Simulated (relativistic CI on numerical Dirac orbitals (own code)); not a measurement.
**Inner-shell lines of Lu³⁸⁺**

Calculated at this level of theory: Dirac-Coulomb-Breit CI, KLI orbitals optimised for each configuration, a model potential for QED, valence Slater integrals scaled by 0.85 (own radial code, finite nucleus).

CI space (outside the closed core [Ne] 3s2 3d10): 3p⁶4s²4p³, 3p⁵4s²4p³4d, 3p⁵4s²4p³5s, 3p⁵4s²4p³5d, 3p⁶4s4p⁴, 3p⁵4s4p⁴5s. Levels of other configurations are missing.

The table holds the strongest lines. The upper levels have an inner-shell vacancy. Auger decay, open to those above the ionisation limit, is not computed, and radiative decays to configurations outside the model are missing too. Absolute energies can be off by a few tenths of a per cent, and at this charge the scaling can make term splittings too narrow, so close lines can change order. LS names give the leading component, which can be well under half, for lower levels too. Brackets number the levels in order of energy.

| E (eV) | Upper | Lower | A (s⁻¹) | gA (s⁻¹) |
| --- | --- | --- | --- | --- |
| 2064.91 | 3p⁵4s²4p³4d ²D5/2 [28] | 3p⁶4s²4p³ ²P°3/2 [1] | 2.13e+13 | 1.28e+14 |
| 2065.50 | 3p⁵4s²4p³4d ²D5/2 [80] | 3p⁶4s²4p³ ²D°5/2 [3] | 1.90e+13 | 1.14e+14 |
| 2066.71 | 3p⁵4s²4p³4d ²P3/2 [73] | 3p⁶4s²4p³ ⁴S°3/2 [2] | 2.20e+13 | 8.80e+13 |
| 2068.52 | 3p⁵4s²4p³4d ²F5/2 [79] | 3p⁶4s²4p³ ⁴S°3/2 [2] | 5.37e+13 | 3.22e+14 |
| 2068.80 | 3p⁵4s²4p³4d ²F7/2 [85] | 3p⁶4s²4p³ ²D°5/2 [3] | 6.65e+13 | 5.32e+14 |
| 2069.92 | 3p⁵4s²4p³4d ²P3/2 [88] | 3p⁶4s²4p³ ²D°5/2 [3] | 2.64e+13 | 1.05e+14 |
| 2070.16 | 3p⁵4s²4p³4d ²D5/2 [32] | 3p⁶4s²4p³ ²P°3/2 [1] | 4.76e+13 | 2.86e+14 |
| 2070.36 | 3p⁵4s²4p³4d ²P1/2 [33] | 3p⁶4s²4p³ ²P°3/2 [1] | 4.12e+13 | 8.23e+13 |
| 2070.41 | 3p⁵4s²4p³4d ²P1/2 [98] | 3p⁶4s²4p³ ²P°1/2 [4] | 3.86e+13 | 7.71e+13 |
| 2071.02 | 3p⁵4s²4p³4d ²D5/2 [134] | 3p⁶4s²4p³ ²P°3/2 [5] | 6.77e+13 | 4.06e+14 |
| 2071.65 | 3p⁵4s²4p³4d ²P1/2 [136] | 3p⁶4s²4p³ ²P°3/2 [5] | 3.90e+13 | 7.80e+13 |
| 2071.79 | 3p⁵4s²4p³4d ²D3/2 [100] | 3p⁶4s²4p³ ²P°1/2 [4] | 5.33e+13 | 2.13e+14 |
| 2073.30 | 3p⁵4s²4p³4d ²D5/2 [91] | 3p⁶4s²4p³ ²D°5/2 [3] | 2.39e+13 | 1.43e+14 |
| 2073.69 | 3p⁵4s²4p³4d ²D3/2 [139] | 3p⁶4s²4p³ ²P°3/2 [5] | 4.22e+13 | 1.69e+14 |
| 2075.26 | 3p⁵4s²4p³4d ²D3/2 [140] | 3p⁶4s²4p³ ²P°3/2 [5] | 2.28e+13 | 9.12e+13 |
| 2075.47 | 3p⁵4s²4p³4d ²D3/2 [35] | 3p⁶4s²4p³ ²P°3/2 [1] | 4.00e+13 | 1.60e+14 |
| 2080.54 | 3p⁵4s²4p³4d ²D3/2 [105] | 3p⁶4s²4p³ ²D°5/2 [3] | 2.02e+13 | 8.08e+13 |
| 2297.16 | 3p⁵4s²4p³4d ²F5/2 [167] | 3p⁶4s²4p³ ²D°5/2 [3] | 1.28e+13 | 7.70e+13 |
| 2300.64 | 3p⁵4s²4p³4d ⁴P3/2 [166] | 3p⁶4s²4p³ ⁴S°3/2 [2] | 2.85e+13 | 1.14e+14 |
| 2301.50 | 3p⁵4s²4p³4d ²D5/2 [149] | 3p⁶4s²4p³ ²P°3/2 [1] | 3.17e+13 | 1.90e+14 |
| 2301.63 | 3p⁵4s²4p³4d ²F7/2 [169] | 3p⁶4s²4p³ ²D°5/2 [3] | 3.17e+13 | 2.53e+14 |
| 2310.10 | 3p⁵4s²4p³4d ²P3/2 [207] | 3p⁶4s²4p³ ²P°3/2 [5] | 2.60e+13 | 1.04e+14 |
| 2310.72 | 3p⁵4s²4p³4d ²D5/2 [208] | 3p⁶4s²4p³ ²P°3/2 [5] | 2.98e+13 | 1.79e+14 |
| 2314.39 | 3p⁵4s²4p³4d ²D5/2 [176] | 3p⁶4s²4p³ ⁴S°3/2 [2] | 1.30e+13 | 7.77e+13 |
| 2702.02 | 3p⁵4s²4p³5d ²D5/2 [260] | 3p⁶4s²4p³ ²P°3/2 [1] | 2.93e+13 | 1.76e+14 |
| 2702.05 | 3p⁵4s²4p³5d ²P3/2 [261] | 3p⁶4s²4p³ ²P°3/2 [1] | 3.65e+13 | 1.46e+14 |
| 2703.11 | 3p⁵4s²4p³5d ²P1/2 [262] | 3p⁶4s²4p³ ²P°3/2 [1] | 4.02e+13 | 8.05e+13 |
| 2703.76 | 3p⁵4s²4p³5d ²F7/2 [339] | 3p⁶4s²4p³ ²D°5/2 [3] | 2.10e+13 | 1.68e+14 |
| 2703.77 | 3p⁵4s²4p³5d ²F5/2 [320] | 3p⁶4s²4p³ ⁴S°3/2 [2] | 2.67e+13 | 1.60e+14 |
| 2703.97 | 3p⁵4s²4p³5d ⁴P3/2 [323] | 3p⁶4s²4p³ ⁴S°3/2 [2] | 2.13e+13 | 8.53e+13 |
| 2704.66 | 3p⁵4s²4p³5d ²D5/2 [344] | 3p⁶4s²4p³ ²D°5/2 [3] | 1.55e+13 | 9.29e+13 |
| 2704.76 | 3p⁵4s²4p³5d ²P3/2 [345] | 3p⁶4s²4p³ ²D°5/2 [3] | 1.99e+13 | 7.95e+13 |
| 2713.06 | 3p⁵4s²4p³5d ²D5/2 [428] | 3p⁶4s²4p³ ²P°3/2 [5] | 1.54e+13 | 9.26e+13 |
| 2945.69 | 3p⁵4s²4p³5d ⁴G5/2 [481] | 3p⁶4s²4p³ ⁴S°3/2 [2] | 1.35e+13 | 8.11e+13 |
| 2947.42 | 3p⁵4s²4p³5d ²D5/2 [448] | 3p⁶4s²4p³ ²P°3/2 [1] | 1.84e+13 | 1.11e+14 |

Run time: the run behind this needed 0.75 s of wall time on one thread (processor not recorded).
